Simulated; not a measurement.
Hg3+, 77 electrons, occupied as [Xe] 4f14 5d9 (the NIST ground configuration).

Calculated with a radial shooting solver on a logarithmic mesh with Libxc functionals: scalar-relativistic Kohn-Sham, SCAN, spin-unpolarised, spherical densities, finite nucleus; meta-GGA in the generalised Kohn-Sham scheme; Fermi nuclear charge, rms radius 5.4648 fm.

Energy parts (Ry):
total: -39237.1014
kinetic: 44022.6622
electron-nucleus: -97535.0236
Hartree: 15016.6970
exchange-correlation: -741.4369

Orbitals (lengths in bohr, moments of r in powers of bohr; r(90%) holds 90 % of the orbital's charge):
| orbital | occ. | eigenvalue (Ry) | r(90%) |
|---|---|---|---|
| 1s | 2 | -6120.321 | 0.0304 |
| 2s | 2 | -1088.963 | 0.109 |
| 2p | 6 | -939.2945 | 0.103 |
| 3s | 2 | -261.3002 | 0.265 |
| 3p | 6 | -217.8110 | 0.272 |
| 3d | 10 | -171.9138 | 0.256 |
| 4s | 2 | -59.90169 | 0.571 |
| 4p | 6 | -45.57907 | 0.616 |
| 4d | 10 | -28.50701 | 0.669 |
| 4f | 14 | -9.65711 | 0.771 |
| 5s | 2 | -11.37720 | 1.29 |
| 5p | 6 | -7.52286 | 1.49 |
| 5d | 9 | -3.14172 | 2.08 |

The highest occupied level is 5d at -42.745 eV. For comparison, the ionisation energy in NIST's Atomic Spectra Database is 48.6 eV (measured). In exact Kohn-Sham theory the highest level is minus the ionisation energy, but local and semilocal functionals leave it too shallow, through self-interaction and a potential that decays too fast; potentials with the right tail come closer. The density falls to 0.001 e/bohr^3 at r = 3.23 bohr. Summed over all electrons, <r^2> = 37.36 bohr^2, which gives a Langevin (diamagnetic) susceptibility term of -29.6 x 10^-6 cm^3/mol. The electron density at the nucleus is 2.499e+06 e/bohr^3 (large components only).

Beside tabulated values, note that spin-unpolarised runs miss the spin-polarisation part of the exchange energy of open shells.

Empty levels of this run are not shown, since the potential may be unsettled where no density lies.

Time and hardware: the run behind this took 0.13 s (wall time) on one thread (processor not recorded).
